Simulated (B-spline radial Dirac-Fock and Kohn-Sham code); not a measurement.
Fr⁶³⁺: scattering cross sections and density moments

System: francium as Fr⁶³⁺, configuration 1s2 2s2 2p6 3s2 3p6 3d6.

Input of the calculation (task.json; shells as n, l, electrons):

```json
{"items": [{
  "Z": 87,
  "q": 63,
  "cfg": [[1, 0, 2], [2, 0, 2], [2, 1, 6], [3, 0, 2], [3, 1, 6], [3, 2, 6]],
  "A": 223,
  "rrms": 5.6951,
  "do": ["scatter"],
  "s": [0.0, 0.04, 0.05, 0.06, 0.08, 0.1, 0.13, 0.16, 0.21, 0.26, 0.34, 0.43, 0.55, 0.7, 0.89, 1.14, 1.45, 1.85, 2.36, 3.01, 3.84, 4.9, 6.25],
  "pz": [0, 0.1, 0.14, 0.2, 0.29, 0.41, 0.59, 0.84, 1.2, 1.7, 2.5, 3.5, 5.0, 7.1, 10.0, 15.0, 21.0, 30.0, 42.0, 60.0, 86.0],
  "hv_scatter": [2000, 5000, 10000, 17479.3, 30000, 50000, 100000, 1000000]
}]}
```

Run with: `python xray_run.py task.json out`

The computed values come from an atomic code on a B-spline grid: Dirac-Fock densities.

```
Sum of ⟨r⟩                          : 2.563 bohr
Sum of ⟨r²⟩                         : 0.3900 bohr²
Sum of ⟨1/r⟩                        : 548.77 per bohr
Langevin diamagnetic susceptibility : -0.309 × 10⁻⁶ cm³/mol
Lamb shielding (α²/3)Σ⟨1/r⟩         : 9741 ppm
```

Coherent scattering is the Thomson cross section weighted by f₀², without anomalous dispersion; incoherent scattering is Klein-Nishina weighted by S. The Lamb formula is the non-relativistic shielding expression. Electron correlation is left out. A dash stands where the photon energy is too low for the impulse approximation behind that column.

| hν (keV) | coherent (b) | incoherent (b) | incoherent per electron (b) |
| --- | --- | --- | --- |
| 2 | 382.0 | – | – |
| 5 | 375.8 | – | – |
| 10 | 355.2 | – | – |
| 17.4793 | 307.6 | – | – |
| 30 | 219.2 | – | – |
| 50 | 125.4 | 5.062 | 0.211 |
| 100 | 49.03 | 7.212 | 0.301 |
| 1000 | 0.8469 | 4.904 | 0.204 |

Incoherent scattering overtakes coherent scattering between 100 and 1000 keV.
